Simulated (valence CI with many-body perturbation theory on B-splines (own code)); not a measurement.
# Sg35+: fill in the table

Level of theory: valence CI with perturbative core correlation (CI+MBPT): three valence electrons over a frozen Dirac-Fock core [Xe] 4f14, a basis of 7 s, 7 p, 8 d, 6 f, 4 g, 1 h functions for each j, with the one-electron correlation potential Σ1, the two-electron term Σ2, the three-electron term Σ3, Breit, model QED; selected CI, second order for the rest, scaled by the run's own slope (own B-spline code, finite nucleus).

The last digits are not significant, and no measured levels were compared; by estimate large intervals hold to a few tenths of a per cent, small ones and those within an open d or f shell to about a per cent. The list stops below the first excitations out of the core.

```
                    Level  E (eV)
          (5d3/2^3) J=3/2   0.000
(5d3/2^2 5d5/2) J=5/2 [a]  26.007
    (5d3/2^2 5d5/2) J=3/2       ?
    (5d3/2^2 5d5/2) J=7/2  29.188
    (5d3/2^2 5d5/2) J=9/2  29.189
    (5d3/2^2 5d5/2) J=1/2  29.190
(5d3/2^2 5d5/2) J=5/2 [b]       ?
(5d3/2 5d5/2^2) J=7/2 [a]       ?
    (5d3/2 5d5/2^2) J=9/2  56.238
(5d3/2 5d5/2^2) J=3/2 [a]       ?
    (5d3/2 5d5/2^2) J=1/2  58.209
(5d3/2 5d5/2^2) J=5/2 [a]  58.362
   (5d3/2 5d5/2^2) J=11/2  59.039
(5d3/2 5d5/2^2) J=5/2 [b]  61.268
(5d3/2 5d5/2^2) J=7/2 [b]  61.323
(5d3/2 5d5/2^2) J=3/2 [b]  67.119
          (5d5/2^3) J=9/2       ?
          (5d5/2^3) J=3/2  88.429
          (5d5/2^3) J=5/2       ?
```

Levels are named by their leading jj configuration (3d3/2^4 stands for four electrons in 3d with j = 3/2), which in mixed levels can hold well under half, so a name can repeat and another be missing. Letters in brackets count levels of one name in rising energy.

Question: The levels stand in rising order. What does the calculation give for the missing energies?

Answer: (5d3/2^2 5d5/2) J=3/2 27.563; (5d3/2^2 5d5/2) J=5/2 [b] 35.998; (5d3/2 5d5/2^2) J=7/2 [a] 54.652; (5d3/2 5d5/2^2) J=3/2 [a] 57.341; (5d5/2^3) J=9/2 84.841; (5d5/2^3) J=5/2 91.428.

Cost: the run behind this took 57 s of wall time on one thread of Intel Xeon at 2.3 GHz. The host was shared, so the time is rough.
